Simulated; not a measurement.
Reactions of `CC(O)CCO`.

Computed with an electronic-structure code on PBE0-D4/def2-TZVP structures; ΔE is electronic, products minus reactants. CCSD(T)/CBS is the MP2 limit (def2-TZVPP, def2-QZVPP) plus CCSD(T) − MP2 in def2-TZVPP, frozen cores. This one scheme is used for every species. Functionals use def2-TZVPP. For Ga outer-core shells are correlated without core-valence functions, which leaves a few kJ/mol of doubt a bond. Scalar relativity is left out up to krypton. Each species was taken in one conformer, which may not be the lowest.

```csv
reaction,CCSD(T)/CBS(def2) (kJ/mol)
`CC(O)CCO` + NH₃ → `NCCO` + `CCO`,59
`CC(O)CCO` + H₂ → `CCO` + `CCO`,-33
`CC(O)CCO` + CH₃NH₂ → `CNC(C)O` + `CCO`,13
`CC(O)CCO` + `[NH2][Ga]([SH])[Cl]` → `C[NH][Ga]([SH])[Cl]` + `OCCCO`,?
`CC(O)CCO` + `N=CO` → `N=C(O)CCO` + `CCO`,0
`CC(O)CCO` + `[BH2][Al]([CH3])[CH3]` → `[BH2][Al]([CH3])[CH2]C` + `OCCCO`,?
`CC(O)CCO` + BH₃ → `BCC(C)O` + CH₃OH,-26
```

(1) Fill in the missing values. (Estimate.)

Largest T1 diagnostic: 0.014, for `N=CO`.

Results:

(1) The program gave: `CC(O)CCO` + `[NH2][Ga]([SH])[Cl]` → `C[NH][Ga]([SH])[Cl]` + `OCCCO`: +70.3 kJ/mol; `CC(O)CCO` + `[BH2][Al]([CH3])[CH3]` → `[BH2][Al]([CH3])[CH2]C` + `OCCCO`: +46.1 kJ/mol.

Wall-clock times of runs on species here: PBE0-D4/def2-TZVP vibrational analysis (12 runs), 0.15 s to 6.8 min each. They ran on 2 to 4 threads of various AMD EPYC, Arm Neoverse and Intel Xeon processors (where recorded). Some shared hosts; development build.
